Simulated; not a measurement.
Reactions of `[CH3][Al]([OH])[F]`.

Program: an electronic-structure code. Geometries: PBE0-D4/def2-TZVP. ΔE: electronic, gas phase. CCSD(T)/CBS adds triple-zeta CCSD(T) − MP2 to the extrapolated MP2 energy (def2 sets, frozen cores). This one scheme is used for every species, atoms too. No spin–orbit coupling; open shells (•) take unrestricted orbitals. Spin–orbit coupling would lower the free atoms: a little for Al, C, F, O. def2 core potentials past Kr. Bonds to Ga, I, Se, Zn are less sure, by a few kJ/mol each and by 10 to 20 or more in all where they break to atoms, as the def2 sets lack core-valence functions. Scalar relativity is left out up to krypton. Each species was taken in one conformer, which may not be the lowest. Close contacts that the SMILES don't draw, and that count in the energies: Ga···O 2.10 Å in `[CH3][Al]([OH])[Se][GaH2]`.

(1) Order these by ΔE at CCSD(T)/CBS, lowest first. (Best estimate.)
A. `[CH3][Al]([OH])[F]` → Al• + C• + F• + 4 H• + O•
B. `[CH3][Al]([OH])[F]` + `[GaH2][SeH]` → `[CH3][Al]([OH])[Se][GaH2]` + H–F
C. `[CH3][Al]([OH])[F]` + HI → `[CH3][Al]([F])[I]` + H₂O
D. `[CH3][Al]([OH])[F]` + CH₃OH → `C[O][Al]([CH3])[F]` + H₂O
E. `[CH3][Al]([OH])[F]` + CH₃OH → `C[O][Al]([CH3])[OH]` + H–F
F. `[CH3][Al]([OH])[F]` + `[ZnH2]` → `[OH][Al]([F])[ZnH]` + CH₄
G. `[CH3][Al]([OH])[F]` + H₂Se → `[CH3][Al]([OH])[SeH]` + H–F
H. `[CH3][Al]([OH])[F]` + H₂O → `[OH][Al]([OH])[F]` + CH₄

Largest T1 diagnostic: 0.018, for Al•.

Results:

(1) H (-127.1 kJ/mol), F (-39.5 kJ/mol), C (-18.0 kJ/mol), D (+1.6 kJ/mol), B (+29.0 kJ/mol), E (+55.5 kJ/mol), G (+65.4 kJ/mol), A (+3129.1 kJ/mol).

Wall-clock times of runs on species here (2 to 12 atoms): PBE0-D4/def2-TZVP relaxation (16 runs), 0.76 to 68 s each on 2 to 4 threads, plus one NVIDIA H100 GPU for one of the runs; PBE0-D4/def2-TZVP vibrational analysis (16 runs), 0.8 s to 3.2 min each on 2 to 4 threads, plus one NVIDIA H100 GPU for one of the runs. They ran on various AMD EPYC and Arm Neoverse processors (where recorded). Some hosts and some GPUs were shared with other jobs. The program was a development build.
